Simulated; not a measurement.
Starting geometry of a relaxation: C2H10OSi2 (intended: SMILES C[SiH2][Si@@H](C)O), force-field geometry of the drawing.

```xyz
15

C      2.0659    -0.4761     0.1648
Si     0.8335     0.0124    -1.1485
Si    -1.0786     0.6212    -0.1699
C     -1.7386    -0.8096     0.8298
O     -0.7914     1.9578     0.8674
H      3.0204    -0.7723    -0.3164
H      1.6647    -1.3299     0.7483
H      2.2436     0.3842     0.8423
H      1.3658     1.1404    -1.9266
H      0.5852    -1.1316    -2.0378
H     -2.0604     0.9955    -1.1985
H     -1.9148    -1.6769     0.1611
H     -2.6926    -0.5141     1.3125
H     -0.9998    -1.0876     1.6093
H     -0.5030     2.6865     0.2621
```
Charge 0, spin multiplicity 1.

The numbers are results of PBE0/def2-TZVP, restricted as run, not measurements.

After 14 energy evaluations the energy has fallen by 25.43 kJ/mol and the intended bonds are there. The end point (C1): minimum.

Final geometry:
```xyz
15

C      2.2002    -0.5403     0.1120
Si     0.9241     0.0133    -1.1536
Si    -1.1388     0.6023    -0.1845
C     -1.8352    -0.7438     0.9001
O     -0.9779     1.9338     0.7970
H      3.1536    -0.7674    -0.3700
H      1.8634    -1.4373     0.6365
H      2.3716     0.2408     0.8560
H      1.4505     1.1936    -1.9049
H      0.7043    -1.0701    -2.1579
H     -2.1035     0.8979    -1.2900
H     -2.0093    -1.6542     0.3208
H     -2.7871    -0.4267     1.3331
H     -1.1517    -0.9830     1.7178
H     -0.6641     2.7410     0.3876
```

Bonds are judged by distance (1.2 times the sum of covalent radii, 1.32 for bridging hydrogen, 1.5 where pieces are held stiffly; atoms across a flat four-ring of two O, N, S or halogen bridges, and doubly bridged s-block atoms, are not joined).
